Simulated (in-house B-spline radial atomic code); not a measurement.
A calculation on Rh³⁺: its settings, and results tabulated from the run. Level of theory: scalar-relativistic (X2C) LC-wPBE, spin-polarised, spherical fractional occupations, Fermi nucleus of rms radius 4.4945 fm; calculated with a radial B-spline atomic code at the basis-set limit.

Command:
```bash
python run_scf.py task.json out
```
Settings (nuclear radius in fm, mass in u):
```
Z                45
configuration    [Kr] 4d6
hamiltonian      x2c
method           lc_wpbe
spin_polarised   True
nucleus          fermi
rms_radius       4.4945
atomic_mass      102.90549
speed_of_light   137.035999084
```

Output (hartree, bohr):
```
 radial grid: 69 intervals, B-splines of order 8, outer radius 28.1081 bohr

 iter        energy (Eh)    residual
    1       -4771.628957    5.24e-01
    2       -4777.371316    3.56e-01
    3       -4780.835356    8.26e-02
    4       -4781.006666    2.30e-02
    5       -4781.015748    1.14e-02
    6       -4781.018056    2.36e-03
    7       -4781.018129    5.09e-04
    8       -4781.018131    5.68e-05
    9       -4781.018132    4.24e-06
   10       -4781.018132    2.38e-07

 total energy                     -4781.01813
 kinetic                            4984.7678
 electron-nucleus                 -11520.7426
 Hartree                            1893.3403
 exact exchange                       -9.0582
 exchange-correlation               -129.3255

 orbital      occ     eigenvalue          <r>       <r^2>       <1/r>       r_max
 1s up      1.000      -846.8609    0.0320976  0.00140244     48.8169     0.02055
 1s down    1.000      -846.8615    0.0320975  0.00140244      48.817     0.02055
 2s up      1.000      -124.1444     0.141476   0.0236592      10.982      0.1197
 2s down    1.000      -124.1179     0.141464   0.0236553     10.9833      0.1197
 2p up      3.000      -111.4443     0.123493   0.0186426     10.3546     0.09553
 2p down    3.000      -111.4248     0.123477   0.0186379     10.3558     0.09552
 3s up      1.000       -23.4885     0.390361    0.174549     3.77994      0.3515
 3s down    1.000       -23.4767     0.390343    0.174497     3.77905      0.3516
 3p up      3.000       -19.3078     0.390235    0.177095     3.54788      0.3447
 3p down    3.000       -19.2939     0.390168    0.176976     3.54727      0.3448
 3d up      5.000       -12.6105     0.370361    0.163983     3.30757      0.2915
 3d down    5.000       -12.5873     0.370316    0.163859     3.30691      0.2917
 4s up      1.000        -4.6281     0.976852     1.07977     1.41595      0.8827
 4s down    1.000        -4.5112     0.973169     1.07239     1.42423      0.8796
 4p up      3.000        -3.4358      1.06886     1.30492     1.26452      0.9438
 4p down    3.000        -3.2934      1.06329     1.29239     1.27388      0.9388
 4d up      5.000        -1.6845      1.35388     2.15245    0.974289       1.109
 4d down    1.000        -1.2674        1.396     2.31602    0.953534       1.112
```


Caution: exact exchange at fractional occupations of open shells leaves self-interaction of up to several eV.

One-electron X2C: radii and densities carry no picture-change correction, so inner-shell <1/r> comes out high (for 1s by about 2 % at Z = 33, 5 % at 54, 10 % at 75, 30 % at 118) and <r> low.

Cost: the calculation behind this took 0.75 s of wall time on one thread (processor not recorded).
